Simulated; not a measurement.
Results of a calculation; reference values are marked as such.
Charge is removed step by step from the 3p level of the neptunium ion Np80+, starting from [Ne] 3s2 3p1. Code: a radial shooting solver on a logarithmic mesh with Libxc functionals. Model: scalar-relativistic Kohn-Sham, PBE, spin-unpolarised, spherical densities, finite nucleus; Fermi nuclear charge, rms radius 5.7436 fm.

removed (e)  E - E(0) (eV)  eigenvalue (eV)  E minus straight line (eV)
0                    0.000         -11028.7                       0.000
0.125               1379.2         -11049.7                      -9.179
0.25                2761.0         -11070.6                     -15.733
0.375               4145.4         -11091.6                     -19.662
0.5                 5532.5         -11112.5                     -20.968
0.625               6922.2         -11133.4                     -19.653
0.75                8314.5         -11154.3                     -15.718
0.875               9709.4         -11175.1                      -9.167
1                  11106.9         -11196.0                       0.000

Removing the whole electron costs 11106.9 eV by Delta-SCF, against 11028.7 eV from minus the eigenvalue at the starting occupation. Slater's transition state (half an electron removed) gives 11112.5 eV. Integrating minus the eigenvalue over the occupation (Janak's theorem) gives 11112.4 eV. In this scalar-relativistic scheme the density is built from large components alone, so the theorem holds only approximately. The mean slope of the eigenvalue, de/dn, is 167 eV per electron. Ionisation energy of Np80+ in the NIST Atomic Spectra Database: 11930 eV (theoretical).

Beside tabulated values, note that spin-unpolarised runs miss the spin-polarisation part of the exchange energy of open shells, and scalar-relativistic runs lack spin-orbit coupling.

Run times: 9 timed runs behind this needed 0.05 to 0.06 s of wall time each (median 0.05 s), on one thread (processor not recorded).
